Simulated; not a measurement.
Geometry (Å), basis def2-TZVPD:
```xyz
4

La     0.00000     0.00000     0.00000
Br    -2.26074    -1.74309    -0.35771
Br    -0.02579     2.64161    -1.13952
Br     2.28653    -0.89852     1.49723
```

Output of a run of the program:

```
Functional definition: wB97X
integrals: 0.30 GiB planned
1701 factors; their error is unknown
integrals: 0.33 GiB planned
334 factors; integrals over basis functions are off by at most 3.8e-5 eV
mean field: 2.69 GiB planned
mean field evaluation 1: about -211004.8226 eV, gradient 2.3e1 eV
mean field evaluation 2: about -211006.0056 eV, gradient 2.2e1 eV
mean field evaluation 4: about -211007.2362 eV, gradient 7.6e-1 eV
mean field evaluation 8: about -211007.8368 eV, gradient 4.1e-1 eV
mean field evaluation 16: about -211007.8370 eV, gradient 5.2e-5 eV
mean field -211007.83696916 eV, -7754.3949823679 hartree, gradient 5.1e-5 eV, S^2 0.000000; 0 other end points of the search recorded, 0 dependent functions left out
reference -211007.83690768 eV, -7754.3949801084 hartree; 58, 58 occupied and 156, 156 virtual orbitals, 1701 factors
Total energy: -211007.83690768 eV, -7754.3949801084 hartree
```

Write an input that produces this run.

One answer among several that fit: 
Input:
```yaml
crystal:
  periodic: [false, false, false]
  atoms:
    - {symbol: La, position_ang: [0.00000000, -0.00000000, 0.00000000]}
    - {symbol: Br, position_ang: [-2.26074380, -1.74308589, -0.35770988]}
    - {symbol: Br, position_ang: [-0.02578936, 2.64161005, -1.13951681]}
    - {symbol: Br, position_ang: [2.28653316, -0.89852416, 1.49722668]}
basis:
  gaussian:
    orbitals: def2-TZVPD
hamiltonian:
  xc: {name: wB97X}
```
